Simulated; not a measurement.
`[CH3][Al]([CH3])[OH]` + PH₃ → `[CH3][Al-]([CH3])([OH])[PH3+]` at 600 K and 1 bar (adduct formation).

Calculated with an electronic-structure code (gas phase, PBE0-D4/def2-TZVP geometries, no zero-point term in ΔE). CBS: MP2 limit from def2 TZ/QZ plus the TZ coupled-cluster correction, frozen cores. This one scheme is used for every species. Each species was taken in one conformer, which may not be the lowest.

```
                        species  CCSD(T)/CBS energy (Eh)  H − E (kJ/mol)  S (J/(mol·K))
         `[CH3][Al]([CH3])[OH]`               -397.58789           286.6          459.6
                            PH₃               -342.72256            86.3          240.2
`[CH3][Al-]([CH3])([OH])[PH3+]`               -740.32576           383.4          567.4
```

H − E and S are ideal-gas, rigid-rotor, harmonic terms from PBE0-D4/def2-TZVP, for one conformer and one mirror image of each species. 1 Eh = 2625.50 kJ/mol, R = 8.31446 J/(mol·K).

Question: By hand: ΔE, ΔH, ΔS and ΔG.

Answer: ΔE = (-740.32576) − (-397.58789) − (-342.72256) = -0.01531 Eh = -40.2 kJ/mol. Δ(H − E) = 383.4 − 286.6 − 86.3 = 10.5, so ΔH = -29.7 kJ/mol. ΔS = 567.4 − 459.6 − 240.2 = -132.4 J/(mol·K). ΔG = -29.7 − 600 × (-132.4)/1000 = 49.7 kJ/mol.

Question: By hand: the equilibrium constant, and the temperature at which ΔG would vanish if ΔH and ΔS stayed fixed.

Answer: log₁₀ K = −ΔG/(RT ln 10) = -4.3. ΔG = 0 at ΔH/ΔS = 224 K.

The number of gas molecules changes by -1, which sets the sign of ΔS. A doubt of 5 kJ/mol in ΔE shifts log₁₀ K by 0.4 here. Other conformers and mirror images would add mixing entropy, several J/(mol·K) or more a flexible species. Modes under 60 cm⁻¹, often nearly free rotors, make the harmonic entropy too high. These are equilibria of isolated gas molecules and say nothing of rates. Largest T1 diagnostic: 0.013 (customary marks: 0.02 for closed shells, 0.045 for open ones).

Wall-clock times of runs on species here (4 to 15 atoms): PBE0-D4/def2-TZVP relaxation (3 runs), 2.5 s to 1.9 min each; PBE0-D4/def2-TZVP vibrational analysis (3 runs), 8.5 s to 4.7 min each. They ran on 2 to 8 threads of AMD EPYC 7B13 (where recorded). Some hosts were shared, and the program was a development build.
